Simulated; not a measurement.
No54+, configuration [Kr] 4d10 4f2.

Calculated with a radial shooting solver on a logarithmic mesh with Libxc functionals: scalar-relativistic Kohn-Sham, PBE, spin-polarised, spherical densities, point nucleus; open shells are filled with parallel spins first (spin-orbit coupling, left out, can overturn this in heavy ions).

Energy parts (eV):
part                       energy
total                  -939422.15
kinetic                1182373.00
electron-nucleus      -2305373.77
Hartree                 196012.99
exchange-correlation    -12434.36

Orbitals (lengths in bohr, moments of r in powers of bohr; r(max) is where P^2 peaks):
[
 {"orbital": "1s down", "occ.": "1", "eigenvalue (eV)": "-153206.6", "r(max)": "0.006595"},
 {"orbital": "1s up", "occ.": "1", "eigenvalue (eV)": "-153206.6", "r(max)": "0.006595"},
 {"orbital": "2s up", "occ.": "1", "eigenvalue (eV)": "-32041.75", "r(max)": "0.04071"},
 {"orbital": "2s down", "occ.": "1", "eigenvalue (eV)": "-32041.60", "r(max)": "0.04071"},
 {"orbital": "2p up", "occ.": "3", "eigenvalue (eV)": "-25979.93", "r(max)": "0.03613"},
 {"orbital": "2p down", "occ.": "3", "eigenvalue (eV)": "-25979.77", "r(max)": "0.03613"},
 {"orbital": "3s up", "occ.": "1", "eigenvalue (eV)": "-10320.90", "r(max)": "0.1161"},
 {"orbital": "3s down", "occ.": "1", "eigenvalue (eV)": "-10316.73", "r(max)": "0.1160"},
 {"orbital": "3p up", "occ.": "3", "eigenvalue (eV)": "-8669.718", "r(max)": "0.1217"},
 {"orbital": "3p down", "occ.": "3", "eigenvalue (eV)": "-8665.053", "r(max)": "0.1216"},
 {"orbital": "3d up", "occ.": "5", "eigenvalue (eV)": "-7497.662", "r(max)": "0.09997"},
 {"orbital": "3d down", "occ.": "5", "eigenvalue (eV)": "-7494.030", "r(max)": "0.09993"},
 {"orbital": "4s up", "occ.": "1", "eigenvalue (eV)": "-4502.625", "r(max)": "0.2507"},
 {"orbital": "4s down", "occ.": "1", "eigenvalue (eV)": "-4496.780", "r(max)": "0.2507"},
 {"orbital": "4p up", "occ.": "3", "eigenvalue (eV)": "-3922.976", "r(max)": "0.2701"},
 {"orbital": "4p down", "occ.": "3", "eigenvalue (eV)": "-3917.798", "r(max)": "0.2702"},
 {"orbital": "4d up", "occ.": "5", "eigenvalue (eV)": "-3461.810", "r(max)": "0.2676"},
 {"orbital": "4d down", "occ.": "5", "eigenvalue (eV)": "-3456.592", "r(max)": "0.2677"},
 {"orbital": "4f up", "occ.": "2", "eigenvalue (eV)": "-3058.355", "r(max)": "0.2199"},
 {"orbital": "4f down", "occ.": "0", "eigenvalue (eV)": "-3051.794", "r(max)": "0.2201"}
]

The highest occupied level is 4f up at -3058.4 eV. Spin moment in Bohr magnetons: 2. The density falls to 0.001 e/bohr^3 at r = 0.81 bohr. For comparison, the ionisation energy in NIST's Atomic Spectra Database is 3050 eV (theoretical). In exact Kohn-Sham theory the highest level is minus the ionisation energy, but local and semilocal functionals leave it too shallow, through self-interaction and a potential that decays too fast; potentials with the right tail come closer.

Timing: the calculation behind this took 0.21 s on one thread (processor not recorded).
